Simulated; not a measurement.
Ionisation ladder of hassium, from Hs+ to Hs11+. Each ion is in the ground configuration listed by NIST, and IE = E(next ion) - E(this ion). Method: non-relativistic Kohn-Sham, LDA (Slater exchange, Perdew-Wang correlation), spin-polarised, spherical densities, point nucleus; open shells are filled with parallel spins first (spin-orbit coupling, left out, can overturn this in heavy ions); relativity is left out, which matters for an element this heavy; computed with a radial shooting solver on a logarithmic mesh with Libxc functionals.

| species | configuration | E (hartree) | IE, Delta-SCF (eV) | <r> HOMO (bohr) | IE, NIST (eV) | kind | error (eV) |
|---|---|---|---|---|---|---|---|
| Hs+ | [Rn] 5f14 6d5 7s2 | -37546.6831 | 14.116 | 3.32 | 18.2 | semi-emp. | -4.084 |
| Hs2+ | [Rn] 5f14 6d5 7s1 | -37546.1644 | 32.486 | 3.00 | 29.3 | semi-emp. | +3.186 |
| Hs3+ | [Rn] 5f14 6d4 7s1 | -37544.9705 | 31.546 | 2.81 | 37.7 | semi-emp. | -6.154 |
| Hs4+ | [Rn] 5f14 6d4 | -37543.8112 | 53.564 | 1.72 | 51.2 | semi-emp. | +2.364 |
| Hs5+ | [Rn] 5f14 6d3 | -37541.8428 | 66.380 | 1.66 | 64.0 | semi-emp. | +2.380 |
| Hs6+ | [Rn] 5f14 6d2 | -37539.4034 | 79.697 | 1.62 | 78.1 | semi-emp. | +1.597 |
| Hs7+ | [Rn] 5f14 6d1 | -37536.4746 | 93.439 | 1.57 | 91.7 | semi-emp. | +1.739 |
| Hs8+ | [Rn] 5f14 | -37533.0407 | 176.93 | 1.31 | 160 | theory | +17.0 |
| Hs9+ | [Rn] 5f13 | -37526.5386 | 202.04 | 1.28 | 174 | theory | +28.1 |
| Hs10+ | [Rn] 5f12 | -37519.1137 | 227.90 | 1.25 | 206 | theory | +21.8 |
| Hs11+ | [Rn] 5f11 | -37510.7384 | 254.47 | 1.22 | 227 | theory | +27.5 |

Reference values: NIST Atomic Spectra Database (exp. = measured, semi-emp. = semi-empirical, theory = theoretical value adopted there). The ionisation energy per charge of the ion left behind rises most, in proportion, at Hs8+ ([Rn] 5f14), from 11.680 to 19.659 eV. Against the entries that are not theoretical the mean signed error is -2.2 % and the largest -22.4 %. Relativity is left out here, which matters for elements this heavy. Open shells are spherical and high-spin; term and fine-structure splittings are not resolved. Where the value falls from one ion to the next, the NIST configurations are not the lowest of this model.

Cost: 12 timed runs behind this needed 0.26 to 3.8 s of wall time each (median 0.28 s), on one thread (processor not recorded).
